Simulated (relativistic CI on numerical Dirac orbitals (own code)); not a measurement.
Sensitivity of the levels of Hs89+ to α and to the nuclear radius

These numbers are calculated, not measured: Dirac-Coulomb-Breit CI, orbitals from a KLI potential per configuration, derivatives by finite differences, unscaled Slater integrals, QED left out (own radial code, finite nucleus).

Configurations in the expansion (outside the closed core [Ne]): 3s2 3p6 3d, 3s2 3p5 3d2, 3s 3p6 3d2, 3s2 3p6 4s, 3s2 3p6 4p, 3p6 3d3, 3p5 3d4. Double excitations out of closed p, d and f shells are left out; levels of such configurations are missing from the list, as are those of other unlisted configurations, and high levels can miss mixing partners.

With x = (α/α₀)² − 1 an excitation energy changes as ω = ω₀ + qx; K = 2q/ω₀ is the relative enhancement. Terms are leading LS components, so labels can repeat. The field-shift factor is F = δν/δ⟨r²⟩ for the transition from the lowest level.

Lowest level 3s2 3p6 3d 2D_3/2.

| Level | ω₀ (cm⁻¹) | q (cm⁻¹) | F (GHz/fm²) |
| --- | --- | --- | --- |
| 3s2 3p5 3d2 4D°_3/2 | 3430667 | 445400 | 567 |
| 3s2 3p5 3d2 4D°_1/2 | 3502659 | 470900 | 575 |
| 3s2 3p5 3d2 4F°_5/2 | 3519680 | 433000 | 570 |
| 3s2 3p5 3d2 2G°_7/2 | 3524980 | 408400 | 567 |
| 3s2 3p6 3d 2D_5/2 | 3572809 | 3.749e+06 | 750 |
| 3s2 3p5 3d2 2P°_3/2 | 3877880 | 484800 | 588 |
| 3s2 3p5 3d2 4D°_5/2 | 6915235 | 4.174e+06 | 1310 |
| 3s2 3p5 3d2 4G°_9/2 | 6948289 | 4.136e+06 | 1310 |
| 3s2 3p5 3d2 4F°_7/2 | 7009708 | 4.159e+06 | 1320 |
| 3s2 3p5 3d2 4D°_3/2 | 7075933 | 4.181e+06 | 1320 |
| 3s2 3p5 3d2 2H°_11/2 | 7077917 | 4.107e+06 | 1320 |
| 3s2 3p5 3d2 4P°_5/2 | 7089112 | 4.166e+06 | 1320 |
| 3s2 3p5 3d2 2G°_7/2 | 7112418 | 4.144e+06 | 1320 |
| 3s2 3p5 3d2 2S°_1/2 | 7220262 | 4.187e+06 | 1320 |
| 3s2 3p5 3d2 2G°_7/2 | 7267038 | 4.162e+06 | 1330 |
| 3s2 3p5 3d2 4D°_5/2 | 7295618 | 4.186e+06 | 1330 |
| 3s2 3p5 3d2 2G°_9/2 | 7319526 | 4.145e+06 | 1330 |
| 3s2 3p5 3d2 4S°_3/2 | 7354656 | 4.207e+06 | 1340 |
| 3s2 3p5 3d2 2D°_3/2 | 7593112 | 4.221e+06 | 1290 |
| 3s2 3p5 3d2 2F°_5/2 | 7654830 | 4.187e+06 | 1340 |
| 3s2 3p5 3d2 2P°_1/2 | 7725274 | 4.2e+06 | 1320 |
| 3s2 3p5 3d2 4G°_11/2 | 10500749 | 7.862e+06 | 2060 |
| 3s2 3p5 3d2 2D°_5/2 | 10628601 | 7.903e+06 | 2070 |

At this charge energies of transitions that change n are usually good to better than 1 %, and those within a shell (Δn = 0) to a few per cent.

(1) Which transition from the lowest level has the largest |K|?

Answers

(1) 3s2 3p6 3d 2D_5/2 at 3572809 cm⁻¹, K = 2.1.
